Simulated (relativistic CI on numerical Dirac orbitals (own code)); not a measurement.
Radial Dirac CI calculation of Cr⁺.

Command:

```sh
python run_levels.py task.json out
```

Input:

```
atom Cr  Z=24  charge=1  electrons=23
nucleus A=52  rms_radius_fm=3.6452
hamiltonian dirac-coulomb  breit=on  qed=off  c_scale=1
orbitals kli  potential=per-configuration
slater_scale 1
correlation none
mixing on
grid step=0.0125 r_max=25.7
scf mixing=0.4 start=thomas-fermi max_iterations=150 tolerance=2e-08 node_fill=0.05
configurations
  [Ar] 3d5
end
```

Output:

```
SCF 1: [Ar] 3d5
 iter      energy (Ha)   residual   last orbital (Ha)
    1     -1041.205072   1.58e+00     -0.23404
    2     -1049.009565   4.16e-01     -1.04504
    3     -1049.320167   1.67e-01     -0.78115
    4     -1049.370276   4.21e-02     -0.59017
    5     -1049.379002   2.34e-02     -0.59669
    6     -1049.378670   1.25e-02     -0.57005
    7     -1049.380095   2.83e-04     -0.57777
    8     -1049.380087   9.21e-05     -0.57763
    9     -1049.380081   1.41e-05     -0.57755
   10     -1049.380082   2.83e-07     -0.57757
   11     -1049.380082   3.05e-07     -0.57757
   12     -1049.380082   1.01e-08     -0.57757
orbital energies (Ha): 2s -24.9987  2p1/2 -21.3017  2p3/2 -20.9839  3s -3.1978  3p1/2 -2.1741  3p3/2 -2.1379  3d3/2 -0.5805  3d5/2 -0.5776
configuration averages (Ha): Dirac-Coulomb, Breit, QED
  3d5                          -1049.380082    0.355552    0.000000
levels: no., configuration, term, J, E (cm-1), weight
   1 3d5                    6S   5/2              0.0  1.00
   2 3d5                    4G   11/2         25280.2  1.00
   3 3d5                    4G   9/2          25288.1  1.00
   4 3d5                    4G   5/2          25289.4  1.00
   5 3d5                    4G   7/2          25290.3  1.00
   6 3d5                    4P   5/2          29123.8  0.99
   7 3d5                    4P   3/2          29133.9  0.99
   8 3d5                    4P   1/2          29145.0  1.00
   9 3d5                    4D   7/2          31602.7  1.00
  10 3d5                    4D   1/2          31612.4  1.00
  11 3d5                    4D   3/2          31623.0  0.99
  12 3d5                    4D   5/2          31626.7  0.99
  13 3d5                    2I   13/2         35945.0  1.00
  14 3d5                    2I   11/2         35951.1  1.00
lowest total energy -1049.219825 Ha
end: converged
```

Against the reference input this run has: QED terms off, start potential thomas-fermi, end of the grid at 25.7 bohr. The reference run ends at -1048.982612 Ha with Breit and QED terms.

With so few configurations and no correlation, terms lie too far apart (by 10 to 50 % or more near neutrality), their order can be wrong, and levels of other configurations are missing. Terms and fine structure of an open d or f shell near neutrality can be off by tens of per cent either way.
